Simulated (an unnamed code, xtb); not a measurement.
One start relaxed at several levels (xtb for GFN2-xTB, else the unnamed code in def2-TZVP; the unnamed code runs restricted): H8O3Si3 (intended: SMILES O[SiH2]O[Si@H](O)[SiH3]), bond O3-Si4 stretched by 0.5 A.

```xyz
14

O      2.2130    -1.2165     0.4904
Si     0.8174    -1.2593     1.4891
O      0.2057     0.3391     1.7114
Si    -1.1023     0.8348    -0.0223
O     -2.3510    -0.3307    -0.2094
Si     0.0573     1.0416    -1.9281
H      2.7980    -0.5347     0.9071
H      1.1946    -1.8029     2.8020
H     -0.1827    -2.1688     0.9066
H     -1.7276     2.1391     0.2416
H     -2.8495    -0.3021     0.6457
H      0.6099    -0.2652    -2.3132
H      1.1530     2.0016    -1.7295
H     -0.8362     1.5238    -2.9916
```
Charge 0, spin multiplicity 1.

Bonds are judged by distance (1.2 times the sum of covalent radii, 1.32 for bridging hydrogen, 1.5 where pieces are held stiffly; atoms across a flat four-ring of two O, N, S or halogen bridges, and doubly bridged s-block atoms, are not joined).

```csv
level,first stationary point,lowering from it (kcal/mol),final structure,point group,O–Si bonds (Å),Si–Si bonds (Å),O–H bonds (Å),lowest mode (cm⁻¹),"rough cost (core-s, shared machine)"
GFN2-xTB,very flat minimum (lowest mode 4i cm⁻¹; its symmetry is not resolved),0.0,same bonds,C1,1.618 to 1.632,2.290,0.953 to 0.954,4i,-
PBE,minimum,0.0,same bonds,C1,1.651 to 1.663,2.354,0.970,28,1000
PBE0,minimum,0.0,same bonds,C1,1.632 to 1.644,2.345,0.958 to 0.959,28,2000
```
